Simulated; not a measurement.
Consider the cleavage of the Ge–Si bond: `CS[SiH2][GeH3]` + `CC(O)=S` → `CC(=S)[O][GeH3]` + `CS[SiH3]`.

Program: an electronic-structure code. Geometries: PBE0-D4/def2-TZVP. ΔE: electronic, gas phase. CBS: MP2 limit from def2 TZ/QZ plus the TZ coupled-cluster correction, frozen cores. Functionals use def2-TZVPP. For Ge outer-core shells are correlated without core-valence functions, which leaves a few kJ/mol of doubt a bond. Scalar relativity is left out up to krypton. Each species was taken in one conformer, which may not be the lowest.

```tsv
level	ΔE (kJ/mol)
B2PLYP	18.0
PBE-QIDH	27.0
CAM-B3LYP	18.0
RPA@PBE/def2-TZVPP	14.2
CCSD(T)/def2-SVP	18.0
SCS-MP2/def2-TZVPP	9.3
MP2/CBS(def2)	19.3
CCSD/CBS(def2)	22.0
```

Problem. What does CCSD(T)/CBS give? (Estimate.)

Solution. The calculation gave: +22.7 kJ/mol. The listed levels differ from it by -4.7, 4.3, -4.7, -8.5, -4.7, -13.4, -3.4, -0.7 kJ/mol.

Largest T1 diagnostic among the species: 0.017.

In def2-TZVPP, CCSD(T) changes the Hartree–Fock value by +14.0 kJ/mol (the triples alone add +0.7 kJ/mol) and MP2 changes it by +10.6 kJ/mol. At CCSD(T), def2-SVP lies −4.7 kJ/mol from the extrapolated value and def2-TZVPP −3.6 kJ/mol. Leaving LDA and LC-ωPBE aside and taking each functional with its dispersion term where it has one, the values, not all of them listed here, spread over 20.2 kJ/mol, from B2PLYP to PBE-D4.

CCSD(T)/CBS has its own doubt, a few kJ/mol and more with outer-core shells, so smaller differences from it don't rank the levels.

Wall times of runs on species here (8 to 12 atoms): PBE-D4/def2-TZVPP single point (4 runs), 1.1 to 12 s each; PBE0-D4/def2-TZVPP single point (4 runs), 1.2 to 17 s each; PBE0-D4/def2-TZVP relaxation (4 runs), 6.5 s to 2.3 min each; PBE0-D4/def2-TZVP vibrational analysis (4 runs), 39 s to 4.2 min each. They ran on 2 to 4 threads of various Arm Neoverse and Intel Xeon processors (where recorded). Some hosts were shared, and the program was a development build.
